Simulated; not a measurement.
Reactions of `[F][GeH2][SiH3]`.

Gas-phase electronic energies from the program, PBE0-D4/def2-TZVP geometries. CCSD(T)/CBS is the MP2 limit (def2-TZVPP, def2-QZVPP) plus CCSD(T) − MP2 in def2-TZVPP, frozen cores. This one scheme is used for every species, atoms too. Functionals use def2-TZVPP. No spin–orbit coupling; open shells (•) take unrestricted orbitals. Spin–orbit coupling would lower the free atoms: a little for F, Si; clearly for Ge. Bonds to Ga, Ge are less sure, by a few kJ/mol each and by 10 to 20 or more in all where they break to atoms, as the def2 sets lack core-valence functions. Scalar relativity is left out up to krypton. One conformer a species, not always the lowest.

| reaction | CCSD(T)/CBS(def2) (kJ/mol) |
| --- | --- |
| `[F][GeH2][SiH3]` + `N[SiH2]O[SiH3]` → `[SiH3][O][GeH2][SiH3]` + `N[SiH2]F` | ? |
| `[F][GeH2][SiH3]` + `OC1[SiH2]S1` → `[SiH3]OC1[SiH2]S1` + `[F][GeH3]` | -66 |
| `[F][GeH2][SiH3]` + `[CH3][GaH2]` → `[SiH3][GeH2][GaH2]` + `CF` | ? |
| `[F][GeH2][SiH3]` → F• + Ge• + 5 H• + Si• | 2311 |
| `[F][GeH2][SiH3]` → `[GeH2]` + `F[SiH3]` | 105 |
| `[F][GeH2][SiH3]` + `C=C[SiH](C)O` → `C=C[SiH](C)O[SiH3]` + `[F][GeH3]` | -95 |
| `[F][GeH2][SiH3]` + H₂S → `[F][GeH2][SH]` + SiH₄ | ? |
| `[F][GeH2][SiH3]` → `[F][GeH]` + SiH₄ | 125 |
| `[F][GeH2][SiH3]` + NH₃ → `[NH2][GeH2][F]` + SiH₄ | -12 |
| `[F][GeH2][SiH3]` + `OC(F)(F)F` → `[F][GeH2][O]C(F)(F)F` + SiH₄ | -30 |

(1) Fill in the missing values. (Estimate.)

Largest T1 diagnostic: 0.014, for `[F][GeH]`.

## Answers

(1) Computed: `[F][GeH2][SiH3]` + `N[SiH2]O[SiH3]` → `[SiH3][O][GeH2][SiH3]` + `N[SiH2]F`: -16.1 kJ/mol; `[F][GeH2][SiH3]` + `[CH3][GaH2]` → `[SiH3][GeH2][GaH2]` + `CF`: +88.5 kJ/mol; `[F][GeH2][SiH3]` + H₂S → `[F][GeH2][SH]` + SiH₄: -41.2 kJ/mol.

Wall times of runs on species here (3 to 16 atoms): PBE0-D4/def2-TZVPP single point (22 runs), 0.25 to 9 s each on 2 to 4 threads, plus one NVIDIA H100 GPU for one of the runs; PBE0-D4/def2-TZVP vibrational analysis (19 runs), 2.9 s to 7.6 min each on 2 to 4 threads, plus one NVIDIA H100 GPU for 2 of the runs. They ran on various AMD EPYC and Arm Neoverse processors (where recorded). Some hosts and some GPUs were shared with other jobs. The program was a development build.
